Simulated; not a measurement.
The gradient vanishes at this geometry of CH2I2, reached from a start meant as diiodomethane, here in pieces CH2 + I2.

```xyz
5

I     -1.4978     2.3423    -0.1187
C     -0.0133    -1.2696     0.0730
I      1.5408     2.3130    -0.0682
H     -0.0403    -1.7305     1.0488
H      0.0105    -1.6552    -0.9348
```
Charge 0, spin multiplicity 5.

Task: Is this stationary point a minimum or a saddle point for r2SCAN/def2-TZVP with def2 ECPs, unrestricted? Give the evidence from the Hessian.

Result: First-order saddle, 44i cm⁻¹. Vibrational wavenumbers (cm⁻¹): 44i, 20, 36, 57, 108, 135 (the lowest ones). The lowest imaginary mode moves mainly H5, H4. Stepping along it and relaxing lowers the energy by 0.76 kJ/mol: the bonds are kept (pieces CH2 + I2) (that point against this one: another conformation or arrangement), and the point group is then C2v (shallow minimum of a very loose contact (lowest mode 48 cm⁻¹)). At this level the state lies 448.9 kJ/mol above the end found at multiplicity 1. At this point <S²> = 6.02. Spin–orbit coupling is left out, which matters for heavy atoms. Which piece holds the spin is not read from the run. At the end point: Distances between the pieces and their soft modes are only loosely converged.
